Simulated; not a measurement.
Rn2+, 84 electrons, occupied as [Xe] 4f14 5d10 6s1.5 6p4.5 (fractional occupations, a model configuration).

Calculated with a radial shooting solver on a logarithmic mesh with Libxc functionals: scalar-relativistic Kohn-Sham, r2SCAN, spin-polarised, spherical densities, finite nucleus; open shells are filled with parallel spins first (spin-orbit coupling, left out, can overturn this in heavy ions); meta-GGA in the generalised Kohn-Sham scheme; Fermi nuclear charge, rms radius 5.6915 fm.

Energy parts (hartree):
| part | energy |
|---|---|
| total | -23548.7504 |
| kinetic | 26985.8380 |
| electron-nucleus | -59002.2349 |
| Hartree | 8887.0622 |
| exchange-correlation | -419.4157 |

Orbitals (lengths in bohr, moments of r in powers of bohr; r(90%) holds 90 % of the orbital's charge):
orbital  occ.  eigenvalue (hartree)  r(90%)      <r^2>
1s up       1             -3626.794  0.0277  0.0003154
1s down     1             -3626.791  0.0277  0.0003154
2s up       1             -662.2875  0.0985   0.004752
2s down     1             -662.2869  0.0985   0.004752
2p up       3             -561.7851  0.0948   0.004120
2p down     3             -561.7835  0.0948   0.004120
3s up       1             -163.4922   0.239    0.03043
3s down     1             -163.4910   0.239    0.03043
3p up       3             -134.9595   0.248    0.03193
3p down     3             -134.9579   0.248    0.03193
3d up       5             -107.5179   0.233    0.02653
3d down     5             -107.5163   0.233    0.02653
4s up       1             -39.85056   0.510     0.1434
4s down     1             -39.84715   0.510     0.1433
4p up       3             -30.47100   0.551     0.1650
4p down     3             -30.46747   0.551     0.1650
4d up       5             -20.10026   0.591     0.1830
4d down     5             -20.09622   0.591     0.1830
4f up       7              -8.81778   0.639     0.1964
4f down     7              -8.81341   0.638     0.1963
5s up       1              -8.30588    1.09     0.6645
5s down     1              -8.29736    1.09     0.6649
5p up       3              -5.57009    1.25     0.8535
5p down     3              -5.56360    1.25     0.8516
5d up       5              -2.50521    1.59      1.322
5d down     5              -2.49049    1.57      1.300
6s up       1              -1.56507    2.59      3.682
6s down   0.5              -1.48269    2.60      3.682
6p up       3              -0.97363    3.19      5.495
6p down   1.5              -0.89853    3.26      5.706

The highest occupied level is 6p down at -24.450 eV. The spin density at the nucleus is 297.1 e/bohr^3 (1s -0.2, 2s 1.3, 3s 1.4, 4s 1.1, 5s 5.8, 6s 287.8). Summed over all electrons, <r^2> = 56.53 bohr^2, which gives a Langevin (diamagnetic) susceptibility term of -44.8 x 10^-6 cm^3/mol. The density falls to 0.001 e/bohr^3 at r = 4.02 bohr. The electron density at the nucleus is 4.092e+06 e/bohr^3 (large components only).

The calculation behind this took 0.28 s of wall time on one thread (processor not recorded).
